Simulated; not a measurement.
The numbers below are computed, except where a source is named.
Kinetic energies: the exact non-interacting value of the Kohn-Sham orbitals and orbital-free approximations, as 100 (|E| - |E exact|)/|E exact|, negative where the magnitude is too small. Species: Rb [Kr] 5s1; Po4+ [Hg]. Code: a radial shooting solver on a logarithmic mesh with Libxc functionals. Model: non-relativistic Kohn-Sham, PBE, spin-polarised, spherical densities, point nucleus. Every spin shell is full or empty, so the densities are truly spherical. Functionals are evaluated on that one density, not self-consistently.

| functional | Rb | Po4+ |
|---|---|---|
| exact (hartree) | 2938.12 | 20672.5 |
| Thomas-Fermi | -5.81 | -4.53 |
| von Weizsacker | -54.08 | -65.17 |
| TF + vW | +40.11 | +30.30 |
| TF + vW/9 | -0.71 | -0.66 |
| TF + vW/5 | +3.37 | +2.43 |
| LC94 | +0.05 | +0.03 |
| APBEK | +0.13 | +0.06 |
| revAPBEK | +0.34 | +0.19 |
| Perdew 92 | -0.70 | -0.66 |
| Thakkar | -0.48 | -0.78 |
| LKT | +21.55 | +15.64 |
| PG1 | +17.02 | +12.19 |
| DePristo-Kress | -0.07 | -0.19 |
| Ernzerhof | -0.37 | -0.46 |

Of two timed runs behind this, the shorter took 0.31 s of wall time and the longer 0.44 s, on one thread (processor not recorded).
